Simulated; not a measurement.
Reactions of `COC(O)O`.

Gas-phase electronic energies from the program, PBE0-D4/def2-TZVP geometries. CCSD(T)/CBS is the MP2 limit (def2-TZVPP, def2-QZVPP) plus CCSD(T) − MP2 in def2-TZVPP, frozen cores. This one scheme is used for every species, atoms too. For atomizations the MP2-based limit and the directly extrapolated one differ by several kJ/mol either way, and by 10 to 25 for some Ge, Se and Sn compounds, so smaller differences from it don't rank the levels. DFT in def2-TZVPP. Open shells (•) are unrestricted, without spin–orbit coupling. Spin–orbit coupling would lower the free atoms: a little for C, O. One conformer a species, not always the lowest.

| reaction | r2SCAN-D4 (kJ/mol) | HF/CBS(def2) (kJ/mol) | MP2/CBS(def2) (kJ/mol) | CCSD/CBS(def2) (kJ/mol) | CCSD(T)/CBS(def2) (kJ/mol) |
| --- | --- | --- | --- | --- | --- |
| `COC(O)O` → 2 C• + 6 H• + 3 O• | 4260 | 2928 | 4360 | 4188 | 4260 |
| `COC(O)O` → `OCOCO` | 32 | 32 | 30 | 29 | 29 |
| `COC(O)O` + `NO` → `CON` + `OC(O)O` | -4 | -6 | -3 | -3 | -2 |
| `COC(O)O` → `OCC(O)O` | -10 | -1 | -18 | -16 | -16 |
| `COC(O)O` → `CC(O)(O)O` | -58 | -47 | -65 | -60 | -60 |
| `COC(O)O` + CH₃SH → `CSC(O)O` + CH₃OH | 23 | 40 | 13 | 22 | 19 |
| `COC(O)O` + `N#CO` → `N#COC(O)O` + CH₃OH | 6 | 14 | 11 | 15 | 13 |
| `COC(O)O` + H₂ → `COCO` + H₂O | -36 | -53 | -50 | -53 | -49 |
| `COC(O)O` + `N[SiH2]S` → `CN[SiH2]S` + `OC(O)O` | 0 | 3 | -4 | -2 | -2 |
| `COC(O)O` → `[CH2]` (triplet) + `OC(O)O` | 373 | 254 | 401 | 381 | 393 |

Largest T1 diagnostic: 0.014, for `N#CO`.

Wall times of runs on species here (2 to 11 atoms): PBE0-D4/def2-TZVPP single point (18 runs), 0.05 to 2.8 s each; PBE0-D4/def2-TZVP vibrational analysis (13 runs), 0.15 s to 1.9 min each. They ran on 2 to 4 threads of various AMD EPYC, Arm Neoverse and Intel Xeon processors (where recorded). Some hosts were shared, and the program was a development build.
